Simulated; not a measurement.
Ra+, configuration [Rn] 7s1 (the NIST ground configuration). Method: Dirac Kohn-Sham, PBE, spin-unpolarised, spherical densities, finite nucleus; Fermi nuclear charge, rms radius 5.7211 fm; computed with a radial shooting solver on a logarithmic mesh with Libxc functionals.

Normalised radial functions P(r) = r R(r) (large component), r in bohr:

```
   r/bohr * 5d5/2, o 7s1/2 (the largest magnitude, 1.15, reaches the edge; | marks zero, & curves that meet)
0.0005686                             &
0.0007831                             &
 0.001078                             &
 0.001485                             *o
 0.002045                             *o
 0.002816                             *o
 0.003879                             *o
 0.005341                             *o
 0.007356                             *o
  0.01013                             *o
  0.01395                             &
  0.01921                             o*
  0.02646                            o| *
  0.03643                            o|  *
  0.05017                            o|     *
   0.0691                             o        *
  0.09592                             | o       *
   0.1321                             | o    *
   0.1819                          *  o
   0.2505                *         o  |
    0.345                *           o|
   0.4751                             |* o
   0.6542                             |   o              *
    0.901                           o |                          *
    1.241                      o      |                   *
    1.709                         o   |         *
    2.353                             |  * o
     3.24                             *           o
    4.463                             *           o
    6.146                             *      o
    8.463                             * o
    11.65                             &
```

5d5/2: eigenvalue -72.259 eV, 2 radial nodes at r = 0.168, 0.467 bohr, <r> = 1.01 bohr, 90 % of the charge inside 1.48 bohr. 7s1/2: eigenvalue -7.692 eV, 6 radial nodes at r = 0.0167, 0.0679, 0.174, 0.385, 0.837, 1.99 bohr, <r> = 4.31 bohr, 90 % of the charge inside 6.20 bohr.

The run behind this took 0.18 s on one thread (processor not recorded).
